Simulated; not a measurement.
The beryllium ion Be+, 3 electrons, occupied as 1s1.5 2s1.5 (fractional occupations, a model configuration).

Method: scalar-relativistic Kohn-Sham, revPBE, spin-unpolarised, spherical densities, point nucleus; without spin polarisation the odd electron is poorly described; computed with a radial shooting solver on a logarithmic mesh with Libxc functionals.

Energy parts (eV):
total: -333.777
kinetic: 332.522
electron-nucleus: -732.394
Hartree: 122.330
exchange-correlation: -56.235

Orbitals (lengths in bohr, moments of r in powers of bohr; <r^-3> diverges for s and p1/2; r(max) is where P^2 peaks):
| orbital | occ. | eigenvalue (eV) | r(max) | <r^-3> | <1/r> |
|---|---|---|---|---|---|
| 1s | 1.5 | -134.8421 | 0.2588 | - | 3.802 |
| 2s | 1.5 | -15.9369 | 1.726 | - | 0.6843 |
| 2p | 0 | -11.8057 | 1.636 | 0.7402 | 0.6173 |

The highest occupied level is 2s at -15.937 eV. Summed over all electrons, <r^2> = 8.009 bohr^2, which gives a Langevin (diamagnetic) susceptibility term of -6.34 x 10^-6 cm^3/mol.

The run behind this took 0.04 s of wall time on one thread (processor not recorded).
